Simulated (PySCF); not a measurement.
The dipole of `CS[SiH2][Si]1([SiH3])[SiH2]O[SiH2]1` from its density and from atomic charges.

Coordinates (GFN2-xTB, Å) and charges (e) from the PBE0/pcSseg-1 density (PySCF):

| atom | x | y | z | Mulliken | IAO | Hirshfeld | ESP-fitted |
| --- | --- | --- | --- | --- | --- | --- | --- |
| C1 | 4.126 | 0.162 | -0.232 | -0.3790 | -0.4984 | -0.1159 | -0.4140 |
| S2 | 2.494 | 0.954 | -0.293 | -0.3318 | -0.1833 | -0.1052 | -0.2399 |
| Si3 | 1.213 | -0.782 | -0.212 | +0.4807 | +0.4172 | +0.2075 | +0.2327 |
| Si4 | -0.926 | 0.129 | -0.217 | -0.8083 | -0.2018 | +0.0181 | -0.2924 |
| Si5 | -1.121 | 2.445 | -0.538 | +0.3613 | +0.3416 | +0.2175 | +0.2878 |
| Si6 | -2.487 | -1.231 | -1.371 | +0.7606 | +0.7679 | +0.3178 | +0.6055 |
| O7 | -3.103 | -1.546 | 0.131 | -0.7328 | -0.9159 | -0.3345 | -0.5162 |
| Si8 | -2.350 | -0.835 | 1.420 | +0.7610 | +0.7700 | +0.3203 | +0.5638 |
| H9 | 4.209 | -0.429 | 0.675 | +0.1518 | +0.1547 | +0.0451 | +0.1519 |
| H10 | 4.864 | 0.956 | -0.230 | +0.1606 | +0.1716 | +0.0533 | +0.2008 |
| H11 | 4.258 | -0.468 | -1.108 | +0.1525 | +0.1553 | +0.0453 | +0.1543 |
| H12 | 1.669 | -1.600 | -1.345 | -0.0407 | -0.1086 | -0.0786 | -0.0433 |
| H13 | 1.700 | -1.514 | 0.966 | -0.0415 | -0.1075 | -0.0770 | -0.0379 |
| H14 | -1.518 | 3.148 | 0.687 | -0.0518 | -0.0925 | -0.0696 | -0.0686 |
| H15 | 0.144 | 3.019 | -0.983 | -0.0275 | -0.0826 | -0.0723 | -0.0659 |
| H16 | -2.134 | 2.770 | -1.550 | -0.0521 | -0.0931 | -0.0697 | -0.0676 |
| H17 | -2.149 | -2.536 | -1.937 | -0.0922 | -0.1236 | -0.0754 | -0.1160 |
| H18 | -3.586 | -0.639 | -2.130 | -0.0899 | -0.1242 | -0.0761 | -0.1227 |
| H19 | -1.922 | -1.935 | 2.284 | -0.0912 | -0.1235 | -0.0753 | -0.1068 |
| H20 | -3.387 | -0.058 | 2.094 | -0.0897 | -0.1233 | -0.0752 | -0.1054 |

Form Σ q r in debye for every column and set it beside the full dipole.

The full density gives (1.48, -0.28, -0.11) D, 1.51 D in size; dipole vectors point from the negative to the positive end.

```
    scheme    μx     μy     μz  size (D)  share of the full size (%)  angle to the full dipole (°)
  Mulliken  1.18  -0.89  -0.18      1.49                          99                            26
       IAO  1.90   1.24  -0.37      2.30                         152                            44
 Hirshfeld  0.98   0.60  -0.11      1.15                          76                            42
ESP-fitted  1.55  -0.31  -0.10      1.58                         105                             1
```

Which set comes closest?

Length of the difference vector: ESP-fitted 0.07 D, Mulliken 0.68 D, Hirshfeld 1.01 D, IAO 1.60 D. Closest: ESP-fitted. ESP charges are fitted to the potential around the molecule, whose slowest-falling term is the dipole's. 

What is left for the Hirshfeld atoms' own dipoles?

The Hirshfeld atoms' densities add up to the full density, so μ = Σ q r + Σ (atomic dipoles). The atomic dipoles sum to (1.48, -0.28, -0.11) − (0.98, 0.60, -0.11) = (0.50, -0.88, 0.00) D, 1.01 D in size.

With the origin at the mean of the coordinates, (0.000, 0.001, -0.194) Å, which are the largest single terms, by size, of the IAO dipole along the direction of the full one?

O7 +12.23, C1 -9.62, Si8 -8.37, Si6 -7.85, H10 +3.79 D; all 20 atoms together +1.66 D. The single terms depend on the origin, their sum doesn't.

Give the size of the full dipole in other units.

1.51 D = 0.595 au = 0.315 e·Å = 5.05 × 10⁻³⁰ C·m.

The structure is a single GFN2-xTB conformer in the gas phase; no vibrational or solvent corrections.

These values come from a run that also computed NMR shieldings. Hardware: one thread, Arm Neoverse N1 (aarch64), shared host. Cost: 1.7 min wall, 1.1 GiB resident at most.

Shape of the structure used: `[CH3:1][S:2][SiH2:3][Si:4]1([SiH3:5])[SiH2:6][O:7][SiH2:8]1`: C1–S2–Si3–Si4 178°, S2–Si3–Si4–Si5 7°.
